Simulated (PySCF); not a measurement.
**Rn (radon, neutral) across methods**

[Xe] 4f14 5d10 6s1 6p6 7s1, high-spin 3S determinant (an excited configuration). Calculation: PySCF 2.14, in aug-cc-pwCVTZ-DK3 with one added diffuse shell each of s, d, f type (12s10p9d6f1g, 138 functions); scalar relativity by spin-free X2C-1e.

```tsv
method	E (hartree)	mean ε 6p α (eV)	mean ε 6p β (eV)	mean ε 7s α (eV)	Σ⟨r²⟩ (bohr²)	⟨S²⟩
PBE	-23559.19	-11.867	-11.174	-2.307	101.2	2.000
LDA	-23545.16	-11.976	-11.381	-2.451	100.1	2.000
r2SCAN	-23558.95	-12.421	-11.510	-2.390	102.2	2.003
UHF	-23552.28252	-16.754	-13.932	-3.553	107.2	2.010
```

(1) Estimate the same row for PBE0.

Spin-orbit coupling, which splits the p, d and f shells strongly at this Z, is absent. The outer electron is Rydberg-like, and this basis confines it to a smaller radius and binds it less than a complete one would.

Answers

(1) E (hartree) = -23558.77; mean ε 6p α (eV) = -13.296; mean ε 6p β (eV) = -12.139; mean ε 7s α (eV) = -2.722; Σ⟨r²⟩ (bohr²) = 101.8; ⟨S²⟩ = 2.001.
